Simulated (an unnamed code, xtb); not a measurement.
## Relative energy of two isomers of C3H9NSi2

Structure a is `C[Si](C)([SiH3])C#N`, a singlet and structure b is `C[SiH2][C@@H]([SiH3])C#N`, a singlet. Both are isolated molecules in the gas phase, relaxed with B3LYP-D3(BJ)/def2-SVP, each in the lowest conformer that the search found.

Estimate E(b) − E(a) at the level CCSD(T)/def2-SVP + ΔMP2/def2-TZVPP.

Calculated at CCSD(T)/def2-SVP + ΔMP2/def2-TZVPP: E(b) − E(a) = +12.3 kcal/mol, so structure a lies lower.

The same difference at several levels:

```
                             level               geometry  E(b) − E(a) (kcal/mol)  departure from the last row (kcal/mol)  job, with rough time for the two
                          GFN2-xTB               GFN2-xTB                     −19.2                                   −31.5                      optimisation
                         HF/STO-3G               GFN2-xTB                     +22.1                                    +9.8               single point, 1.1 s
                r2SCAN-D4/def2-SVP               GFN2-xTB                     +10.9                                    −1.4               single point, 8.7 s
             B3LYP-D3(BJ)/def2-SVP  B3LYP-D3(BJ)/def2-SVP                     +10.8                                    −1.5               optimisation, 2 min
                       HF/def2-SVP  B3LYP-D3(BJ)/def2-SVP                     +10.5                                    −1.8           part of the CCSD(T) run
                      MP2/def2-SVP  B3LYP-D3(BJ)/def2-SVP                      +9.9                                    −2.4           part of the CCSD(T) run
                  CCSD(T)/def2-SVP  B3LYP-D3(BJ)/def2-SVP                     +10.7                                    −1.6                      single point
CCSD(T)/def2-SVP + ΔMP2/def2-TZVPP  B3LYP-D3(BJ)/def2-SVP                     +12.3                                                       single point, 2 min
```

As drawn, b has 1 C–C, 2 Si–H in place of 1 Si–Si, 2 C–H.

GFN2-xTB puts the two in the other order. The largest departure from CCSD(T)/def2-SVP + ΔMP2/def2-TZVPP is that of GFN2-xTB, 31.5 kcal/mol. The last row adds to CCSD(T) the change of the MP2 difference between the two basis sets, here +1.6 kcal/mol.

With thermal terms from frequencies at re-optimised GFN2-xTB minima (ideal gas, soft modes damped towards free rotors, one conformer each, 298.15 K, 1 atm): the zero-point term adds −2.2 kcal/mol; ΔH is +9.3 and ΔG +11.5 kcal/mol.

The correlated steps freeze 14 core orbitals. Mirror images aren't counted in ΔG. Codes used: unnamed code, xtb 6.7.1; the last row on 2 threads of AMD EPYC 7R43 64-Core Processor (Zen 3) on a shared host.
